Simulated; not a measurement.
Sm, configuration [Xe] 4f(up 6, down 0) 6s2 (the NIST ground configuration). Calculated with a radial shooting solver on a logarithmic mesh with Libxc functionals: scalar-relativistic Kohn-Sham, r2SCAN, spin-polarised, spherical densities, finite nucleus; meta-GGA in the generalised Kohn-Sham scheme; Fermi nuclear charge, rms radius 5.0819 fm.

Radial electron density D(r) = 4 pi r^2 rho(r):

r (bohr),D(r) (e/bohr),spin D(r)
0.002817,18.32,0.000281
0.003279,22.67,0.000345
0.003848,28.10,0.000423
0.00448,34.06,0.000507
0.005257,41.14,0.000602
0.00612,48.47,0.000695
0.007182,56.54,0.000789
0.008361,64.12,0.000864
0.009811,71.44,0.000917
0.01142,77.10,0.000930
0.0134,81.04,0.000897
0.0156,82.41,0.000820
0.01831,81.32,0.000708
0.02132,78.43,0.000604
0.02482,74.98,0.000549
0.02912,72.67,0.000588
0.0339,73.65,0.000709
0.03979,79.27,0.000789
0.04632,88.52,0.000501
0.05436,99.62,-0.000721
0.06328,107.4,-0.00322
0.07426,108.6,-0.00706
0.08645,102.1,-0.00986
0.1014,90.83,-0.00583
0.1181,82.42,0.0163
0.1386,81.83,0.0815
0.1613,88.64,0.215
0.1893,95.37,0.475
0.2204,92.03,0.886
0.2587,75.47,1.53
0.3011,54.81,2.38
0.3534,40.17,3.48
0.4114,38.33,4.62
0.4828,43.48,5.63
0.562,45.32,6.19
0.6543,39.73,6.21
0.7678,29.05,5.71
0.8939,19.81,4.94
1.049,13.96,3.95
1.221,11.23,2.94
1.433,9.177,1.94
1.668,6.951,1.16
1.958,4.497,0.598
2.279,2.625,0.302
2.675,1.429,0.160
3.114,0.9150,0.0964
3.654,0.7088,0.0515
4.254,0.5858,0.0165
4.992,0.4301,-0.0101
5.811,0.2701,-0.0192
6.819,0.1328,-0.0162
7.939,0.05329,-0.00920
9.316,0.01544,-0.00366
10.85,0.003584,-0.00121
12.73,0.0005584,-0.000243

D(r) has 4 maxima, at r = 0.0157, 0.0702, 0.197, 0.544 bohr, and minima at 0.0303, 0.129, 0.389 bohr, inside which lie 1.95, 11.14, 29.16 electrons.

Time and hardware: the run behind this needed 2 s of wall time on one thread (processor not recorded).
